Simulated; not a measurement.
Process, species as SMILES: [Cl][Sc][Cl] as doublet, charge 0 -> [Cl][Sc][Cl] as singlet, charge +1 + e-
Each molecule is optimised on its own at B3LYP-D3(BJ)/def2-TZVP. High T1 diagnostic, so coupled cluster is less sure: [Cl][Sc][Cl] as doublet, charge 0. [Cl][Sc][Cl] as doublet, charge 0: The spin state was set by rule; other spins were not relaxed. [Cl][Sc][Cl] as singlet, charge +1: The spin state was set by rule; other spins were not relaxed. A spin state is the lowest found, not a proven ground state.
Geometry of the first species:
```xyz
3

Sc     0.3743    -0.2374     0.3359
Cl     1.2833     0.5147    -1.6350
Cl    -1.7457    -0.2214     1.2200
```
Charge 0, spin multiplicity 2.

Wanted: adiabatic ionisation energy (electronic energy difference), in eV. Valence correlation only, unless marked. Open shells are spin-unrestricted. No spin-orbit coupling. The frozen core is the preceding noble-gas configuration, with the filled d and f shells of earlier blocks. Non-relativistic. Basis-set limits of correlation are two-point, X^-3; Hartree-Fock from the larger set. [CCSD(T)-MP2]/basis is that difference in the basis named.

```
level                                                                 program  adiabatic ionisation energy (eV)
-------------------------------------------------------------  --------------  --------------------------------
SVWN5/def2-TZVPD                                                      unnamed                              6.92
B97M-V/def2-TZVPD                                                     unnamed                              7.05
PBE0-D3(BJ)/def2-TZVPD                                        unnamed + dftd3                              7.15
PBE0-D4/def2-TZVPD                                            unnamed + dftd4                              7.15
HSE06/def2-TZVPD                                                      unnamed                              7.14
wB97M-V/def2-TZVPD                                                    unnamed                              7.23
B2GP-PLYP/def2-TZVPD                                                  unnamed                                 ?
PBE-QIDH/def2-TZVPD                                                   unnamed                                 ?
RPA@PBE/def2-QZVPP                                                    unnamed                                 ?
RI-MP2/CBS(def2-TZVPPD,def2-QZVPPD)+[CCSD(T)-MP2]/def2-TZVPPD         unnamed                              7.00
```

Problem. What belongs in the gaps?

Solution. 
- B2GP-PLYP/def2-TZVPD, adiabatic ionisation energy (eV): 7.10
- PBE-QIDH/def2-TZVPD, adiabatic ionisation energy (eV): 7.16
- RPA@PBE/def2-QZVPP, adiabatic ionisation energy (eV): 7.50
